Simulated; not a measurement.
Total energies of trans-PdMe2(CNMe)2 (C6H12N2Pd) from the program at PBE-D4/def2-TZVP, gas phase (1 Eh = 27.2114 eV = 2625.5 kJ/mol). The reference geometry is relaxed at PBE-D4/def2-SVP.

| state | geometry | energy (Eh) |
| --- | --- | --- |
| charge 0 singlet | reference | -472.94092 |
| charge 1 doublet | reference | -472.68884 |
| charge 0 triplet | relaxed at PBE-D4/def2-SVP | -472.88242 |
| free Pd atom (singlet) | – | -127.88071 |
| free C atom (triplet) | – | -37.79597 |
| free H atom (doublet) | – | -0.49962 |
| free N atom (quartet) | – | -54.53214 |

In the def2 sets Pd takes a core potential; there is no spin–orbit coupling.

**Question.** Work out the vertical ionisation energy to the doublet.

**Answer.** E(charge 1 doublet) − E(charge 0 singlet) = -472.68884 − (-472.94092) = 0.25208 Eh = 6.86 eV. For comparison, −ε of the highest occupied level is 4.38 eV at this level, 2.48 eV less.

**Question.** Which of the charge 0 states is lowest, and how far above it are the others?

**Answer.** The singlet. triplet: -472.88242 − (-472.94092) = 0.05850 Eh = 153.6 kJ/mol.

**Question.** What is the binding energy per atom against free atoms?

**Answer.** Atoms: 1 × (-127.88071) + 6 × (-37.79597) + 12 × (-0.49962) + 2 × (-54.53214) = -469.71625 Eh. Binding: -469.71625 − (-472.94092) = 3.22467 Eh = 87.75 eV, or 4.18 eV for each of 21 atoms (no zero-point energy, no counterpoise term).

Time and hardware: 3 timed runs behind this (PBE-D4/def2-TZVP single point; inputs of 21 atoms) needed 3 to 5 s of wall time each, on 4 threads of Intel Xeon 6975P-C. Launch command: `dft run in.yaml --threads 4 --pin off --events-out ev --progress --plain --max-ram 8704MiB`. The hosts were shared, and the program was a development build.
